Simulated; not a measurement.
A set of 12 reactions (substitution), with CCSD(T)/CBS values in kJ/mol:

| reaction | ΔE |
| --- | --- |
| `C[SiH2]Cl` + `[F][SnH]([SH])[Cl]` → `C[S][SnH]([F])[Cl]` + `[SiH3]Cl` | 58.7 |
| `FC(F)(F)C(F)(F)F` + `[OH][GeH3]` → `FC(F)(F)[O][GeH3]` + `FC(F)F` | -42.5 |
| `OBC[SiH3]` + `OB[SiH3]` → `[SiH3]BOC[SiH3]` + `BO` | 129.7 |
| `C[SiH2]C1=C(F)C1` + CH₃OH → `COC1=C(F)C1` + `C[SiH3]` | 105.2 |
| `CC(C)(C)[N]=[Ta]([NH2])([NH2])[OH]` + HCl → `CC(C)(C)Cl` + `[NH]=[Ta]([NH2])([NH2])[OH]` | 11.0 |
| `CBF` + `CC(N)S` → `CSC(C)N` + `BF` | 48.9 |
| `COC(C)=O` + `[OH][Ti]([OH])([F])[F]` → `C[O][Ti]([OH])([F])[F]` + `CC(=O)O` | -5.0 |
| `C[SiH2]C(C)=S` + CH₃NH₂ → `CNC(C)=S` + `C[SiH3]` | -31.7 |
| `C[O][Sn]([OH])([Cl])[Cl]` + `[OH][Mg][O][SiH3]` → `C[O][Mg][O][SiH3]` + `[OH][Sn]([OH])([Cl])[Cl]` | 2.5 |
| `ClC[SiH2][SbH2]` + HCl → `ClCCl` + `[SiH3][SbH2]` | 66.6 |
| `C[Se][SiH3]` + `NB(N)O` → `COB(N)N` + `[SiH3][SeH]` | 47.6 |
| `OCNBCl` + `C[SiH2]N` → `C[SiH2]NCO` + `NBCl` | -7.3 |

Program: an electronic-structure code. Geometries: PBE0-D4/def2-TZVP. ΔE: electronic, gas phase. CCSD(T)/CBS is the MP2 limit (def2-TZVPP, def2-QZVPP) plus CCSD(T) − MP2 in def2-TZVPP, frozen cores. This one scheme is used for every species. Functionals use def2-TZVPP. B3LYP here is the variant with VWN-RPA as its local correlation; programs differ in this. def2 core potentials past Kr. For Ge, Mg, Sb, Se, Sn, Ta, Ti outer-core shells are correlated without core-valence functions, which leaves a few kJ/mol of doubt a bond. Scalar relativity is left out up to krypton. One conformer a species, not always the lowest.

Task: Give the mean, mean absolute and largest difference (level minus CCSD(T)/CBS, kJ/mol) for: r2SCAN-D4, PBE0-D4, ωB97X-V, ωB97M-V, B2PLYP, PBE, r2SCAN, PBE0, B3LYP, MP2/def2-TZVPP, HF/def2-QZVPP, MP2/def2-QZVPP, HF/CBS(def2), MP2/CBS(def2). (An estimate is asked.)

Result: the program gave:
```tsv
level	mean	mean absolute	largest
r2SCAN-D4	-3.6	5.0	-19.5
PBE0-D4	-3.6	4.4	-16.0
ωB97X-V	-4.6	5.1	-14.6
ωB97M-V	-2.3	3.8	-9.2
B2PLYP	-3.8	4.4	-11.7
PBE	-6.0	6.7	-18.2
r2SCAN	-3.9	5.8	-19.9
PBE0	-4.6	6.5	-17.6
B3LYP	-6.5	7.7	-15.9
MP2/def2-TZVPP	1.7	3.8	14.9
HF/def2-QZVPP	-7.3	8.5	-17.7
MP2/def2-QZVPP	2.1	3.6	11.0
HF/CBS(def2)	-7.3	8.5	-17.6
MP2/CBS(def2)	2.4	3.5	8.3
```

The largest T1 diagnostic in the set is 0.023, for `[OH][Ti]([OH])([F])[F]` (customary mark 0.02).

CCSD(T)/CBS is a level of theory with its own doubt, and the functionals carry their triple-zeta basis error, so these figures describe this set and don't rank the functionals.

Wall-clock times of runs on species here (2 to 23 atoms): PBE0-D4/def2-TZVPP single point (46 runs), 0.2 to 7 s each on 2 to 6 threads, plus one NVIDIA H100 GPU for 3 of the runs; B97M-V/def2-TZVPP single point (37 runs), 0.7 to 22 s each on 2 to 6 threads, plus one NVIDIA H100 GPU for one of the runs; PBE0-D4/def2-TZVP relaxation (46 runs), 0.65 s to 2.3 min each on 2 to 6 threads, plus one NVIDIA H100 GPU for 5 of the runs; PBE0-D4/def2-TZVP vibrational analysis (36 runs), 1.5 s to 4.7 min each on 2 to 4 threads, plus one NVIDIA H100 GPU for 2 of the runs. They ran on various AMD EPYC, Arm Neoverse and Intel Xeon processors (where recorded). Some hosts and some GPUs were shared, so the times are rough. The program was a development build.
